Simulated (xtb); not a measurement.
Here is a job for xtb.
```
$ xtb mol.xyz --gfn 1 --opt --json

# file mol.xyz
4

O     -0.69178694    -1.23678958    -0.04601210
S     -0.00000000     0.00000000    -0.00000000
O     -0.72514024     1.21840142    -0.00209182
O      1.41692719     0.01838817     0.04810392
```

Task: Estimate the total energy at the end of the optimisation that GFN1-xTB (xtb) returns for this input.

Result: -17.6509 Eh

Task: Estimate the HOMO-LUMO gap that GFN1-xTB returns for this input.

Result: 6.10 eV
